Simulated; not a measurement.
Reaction (formal exchange of groups at a C–S bond): `CO[SiH](F)SC` + `N[SiH2]BF` → `C[SiH](N)BF` + `CO[SiH](F)S`

Calculated with an electronic-structure code (gas phase, PBE0-D4/def2-TZVP geometries, no zero-point term in ΔE). CBS: MP2 limit from def2 TZ/QZ plus the TZ coupled-cluster correction, frozen cores. DFT in def2-TZVPP. B3LYP here is the variant with VWN-RPA as its local correlation; programs differ in this. One conformer a species, not always the lowest.

`CO[SiH](F)SC`:

Cartesian coordinates in Å:
```
C 2.042 0.814 -1.290
O 0.770 0.341 -1.686
Si -0.521 0.092 -0.745
F -1.064 1.459 -0.116
S 0.008 -1.188 0.851
C -1.479 -0.994 1.880
H 2.756 0.559 -2.074
H 2.024 1.900 -1.167
H 2.368 0.357 -0.351
H -1.601 -0.424 -1.605
H -1.334 -1.626 2.756
H -1.599 0.040 2.197
H -2.371 -1.330 1.351
```

`N[SiH2]BF`:

```xyz
9

N    -1.540    0.198   -0.017
Si    0.065    0.279    0.608
B     1.290   -0.682   -0.702
F     2.530   -0.977   -0.347
H    -2.315    0.561    0.514
H    -1.692    0.330   -1.004
H     0.078   -0.368    1.950
H     0.610    1.662    0.818
H     0.975   -1.003   -1.821
```

`C[SiH](N)BF`:

Cartesian coordinates in Å:
```
C -0.594 -1.032 -1.132
Si 0.439 -0.175 0.184
N 1.314 1.219 -0.331
B -0.753 0.428 1.721
F -1.402 -0.474 2.443
H -1.090 -1.913 -0.715
H -1.362 -0.369 -1.537
H 0.035 -1.364 -1.963
H 1.438 -1.175 0.666
H 2.053 1.160 -1.011
H 0.864 2.119 -0.364
H -0.944 1.577 2.040
```

`CO[SiH](F)S`:

Cartesian coordinates in Å:
```
C -0.626 1.323 -0.741
O -0.556 -0.035 -0.348
Si 0.446 -0.610 0.792
F 1.921 -0.102 0.451
S 0.315 -2.714 0.799
H -1.375 1.405 -1.529
H -0.927 1.961 0.096
H 0.336 1.673 -1.127
H 0.143 -0.114 2.151
H 0.325 -2.787 -0.544
```

(1) Is it downhill or uphill in electronic energy at CCSD(T)/CBS, and by how much? (An estimate is asked.)

(2) What do these levels give: r2SCAN-D4, ωB97M-V, B3LYP, SCS-MP2/def2-TZVPP, HF/def2-QZVPP, MP2/CBS(def2)? (Estimate.)

Largest T1 diagnostic among the species: 0.013.

## Answers

(1) Computed: Downhill: ΔE = -0.54 eV.

(2) The calculation gave: r2SCAN-D4 -0.55, ωB97M-V -0.56, B3LYP -0.53, SCS-MP2/def2-TZVPP -0.53, HF/def2-QZVPP -0.51, MP2/CBS(def2) -0.54 eV.

In def2-TZVPP, CCSD(T) changes the Hartree–Fock value by −0.04 eV (the triples alone add +0.01 eV) and MP2 changes it by −0.04 eV.

Wall times of runs on species here (9 to 13 atoms): PBE0-D4/def2-TZVPP single point (4 runs), 2.7 to 3.3 s each on 2 to 4 threads, plus one NVIDIA H100 GPU for one of the runs; B97M-V/def2-TZVPP single point (2 runs), 8 to 10 s each on 2 to 4 threads; PBE0-D4/def2-TZVP relaxation (4 runs), 32 to 64 s each on 2 to 4 threads, plus one NVIDIA H100 GPU for one of the runs; PBE0-D4/def2-TZVP vibrational analysis (2 runs), 1.7 to 2.4 min each on 2 to 4 threads. They ran on various AMD EPYC, Arm Neoverse and Intel Xeon processors. The hosts and some GPUs were shared, and the program was a development build.
